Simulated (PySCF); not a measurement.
**What settings do to a single point of [Er(HCN)2]3+**

The sound run of [Er(HCN)2]3+ (singlet in the valence; each metal's 4f electrons, 11 of them, lie in its core potential, out of spins and levels) uses PySCF 2.14.0, RKS r2SCAN, Er lcecp-1-SVP with ECP57, N def2-SVP, C def2-SVP, H def2-SVP; non-relativistic Hamiltonian with scalar-relativistic core potentials where named; density fitting; no spin-orbit coupling, grid (50, 194), threshold 1e-8 Eh and 55 cycles, at the relaxed geometry:

```xyz
7

Er    0.6315   -1.3423    0.0000
N     0.0852   -0.1811    1.8354
C    -0.1878    0.3992    2.8073
H    -0.4464    0.9488    3.7350
N     0.0852   -0.1811   -1.8354
C    -0.1878    0.3992   -2.8073
H    -0.4464    0.9488   -3.7350
```

There Er1 has a Mulliken charge of 2.18 e and the dipole about the centre of mass is 4.97 D. Each run below changes one thing and starts from free metal ions and neutral atoms unless it says otherwise; with 55 cycles, smearing, a level shift and second-order steps follow where DIIS fails, and their cycles count. Energy shifts count from the sound run. On f atoms grids over 110 angular points are at least (60, 302).

| change | outcome | cycles | energy shift (eV) | largest force component (eV/Å) | charge on Er1 (e) | dipole about the centre of mass (D) |
| --- | --- | --- | --- | --- | --- | --- |
| threshold 0.001 | converged | 6 | 0.0008 | 0.07 | 2.18 | 5.01 |
| grid (99, 590) | converged | 10 | 0.0003 | 0.01 | 2.18 | 4.97 |

(1) One further run converged with energy shift (eV) 0.61, largest force component (eV/Å) 4.02, charge on Er1 (e) 2.23, dipole about the centre of mass (D) 5.09. Which change was it?
A. C6 put 0.5 Å from Er1, limit 56 cycles
B. all coordinates × 1.05
C. start from a density of up to 30 smeared cycles (not counted)

(2) And the other changes listed?

Forces carry noise of the integration grid, about 0.01 to 0.03 eV/Å.

No frequency check is given that shows the relaxed geometry to be a minimum. An lcecp potential fixes the number of 4f electrons, so in runs with it no electron can move into or out of that shell.

## Answers

(1) B.

(2) 
| change | outcome | cycles | energy shift (eV) | largest force component (eV/Å) | charge on Er1 (e) | dipole about the centre of mass (D) |
| --- | --- | --- | --- | --- | --- | --- |
| C6 put 0.5 Å from Er1, limit 56 cycles | not converged | 56 | – | – | – | – |
| start from a density of up to 30 smeared cycles (not counted) | converged | 7 | 0.0000 | 0.01 | 2.18 | 4.97 |

Timing: 7 timed runs behind this (inputs of 7 atoms; 1 unconverged or failed) lasted 9.5 s to 2.9 min of wall time each (median 33 s), on 2 threads of Intel Xeon Platinum 8259CL (Skylake/Cascade Lake). The hosts were shared, so the times are rough.
